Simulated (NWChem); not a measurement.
```
                             SMILES         formula  geometry optimised at
-  --------------------------------  --------------  ---------------------
A                           [SiH3]I           SiH3I          PBE0/def2-SVP
B                        O=P(O)(O)O           H3PO4          PBE0/def2-SVP
C                     [Pb]([F])[Cl]  PbClF, singlet          PBE0/def2-SVP
D  [SiH3][Si]([SiH3])([SiH3])[SiH3]          Si5H12          PBE0/def2-SVP
```

**Question.** Rank by lowest singlet excitation energy, lowest first, as NWChem gives it at B3LYP/def2-SVP, full TDDFT; def2 core potentials past Kr. Flexible species stand in one conformer each, which need not be the lowest.

**Answer.** C (3.79 eV), A (5.45 eV), D (6.64 eV), B (7.50 eV)
